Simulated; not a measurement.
Program: an electronic-structure code. Geometries: PBE0-D4/def2-TZVP. ΔE: electronic, gas phase. CCSD(T)/CBS is the MP2 limit (def2-TZVPP, def2-QZVPP) plus CCSD(T) − MP2 in def2-TZVPP, frozen cores. DFT in def2-TZVPP. B3LYP here is the variant with VWN-RPA as its local correlation; programs differ in this. For Ge, Se outer-core shells are correlated without core-valence functions, which leaves a few kJ/mol of doubt a bond. Scalar relativity is left out up to krypton. One conformer a species, not always the lowest.

`C=N[CH](F)[GeH3]` + H₂Se → `[GeH3][SeH]` + `C=NCF`  (ligand exchange at a Ge–C bond)

`C=N[CH](F)[GeH3]`:

```xyz
11

C    -1.371    0.530   -1.288
N    -0.281    0.971   -0.832
C     0.068    0.696    0.513
F     0.863    1.721    0.988
Ge    1.127   -0.995    0.601
H    -1.616    0.709   -2.333
H    -2.098   -0.034   -0.689
H    -0.803    0.637    1.181
H     2.322   -0.883   -0.351
H     1.594   -1.212    2.047
H     0.196   -2.139    0.165
```

H₂Se:

```xyz
3

Se   -0.273    0.534   -0.330
H     0.771   -0.446   -0.649
H    -0.498   -0.087    0.979
```

`[GeH3][SeH]`:

```xyz
6

Ge   -0.440   -0.197   -0.357
Se    1.016   -0.181    1.497
H     0.357   -0.319   -1.664
H    -1.327   -1.432   -0.152
H    -1.292    1.080   -0.379
H     1.687    1.048    1.055
```

`C=NCF`:

```xyz
8

C    -0.831   -0.095   -1.002
N     0.185    0.506   -0.563
C     0.717    0.181    0.704
F     0.042   -0.819    1.388
H    -1.213    0.183   -1.983
H    -1.351   -0.881   -0.451
H     0.699    1.077    1.332
H     1.751   -0.152    0.575
```

Task: Is it downhill or uphill in electronic energy at CCSD(T)/CBS, and by how much? (An estimate is asked.)

Result: the program gave: Downhill: ΔE = -23.3 kcal/mol.

Task: What do these levels give: r2SCAN-D4, B3LYP-D4, ωB97X-V, ωB97M-V, B2PLYP, r2SCAN, HF/def2-TZVPP, SCS-MP2/def2-TZVPP, CCSD/def2-TZVPP, HF/def2-QZVPP, MP2/CBS(def2), CCSD/CBS(def2)? (Best estimate.)

Result: the program gave: r2SCAN-D4 -24.0, B3LYP-D4 -23.6, ωB97X-V -23.7, ωB97M-V -23.5, B2PLYP -24.4, r2SCAN -24.2, HF/def2-TZVPP -28.2, SCS-MP2/def2-TZVPP -24.0, CCSD/def2-TZVPP -23.7, HF/def2-QZVPP -28.1, MP2/CBS(def2) -24.0, CCSD/CBS(def2) -23.9 kcal/mol.

Largest T1 diagnostic among the species: 0.012.

The D4 term adds +1.0 kcal/mol with B3LYP and +0.6 kcal/mol with PBE0; it sums over pairs of atoms, weighted by their polarisabilities, and B3LYP, whose exchange is more repulsive, gets the larger term. In def2-TZVPP, CCSD(T) changes the Hartree–Fock value by +5.1 kcal/mol (the triples alone add +0.6 kcal/mol) and MP2 changes it by +4.4 kcal/mol.

Wall times of runs on species here (3 to 11 atoms): PBE0-D4/def2-TZVPP single point (4 runs), 0.56 to 2.5 s each on 2 to 4 threads; r2SCAN-D4/def2-TZVPP single point (4 runs), 1.3 to 3.8 s each on 2 to 4 threads; B97M-V/def2-TZVPP single point (3 runs), 2.3 to 6.5 s each on 2 to 4 threads; CCSD(T)/def2-QZVPP single point, 7.5 s on 2 threads; PBE0-D4/def2-TZVP relaxation (4 runs), 3.7 to 31 s each on 2 to 4 threads; PBE0-D4/def2-TZVP vibrational analysis (3 runs), 4.5 to 68 s each on 2 to 4 threads. They ran on various AMD EPYC, Arm Neoverse and Intel Xeon processors. The hosts were shared with other jobs. The program was a development build.
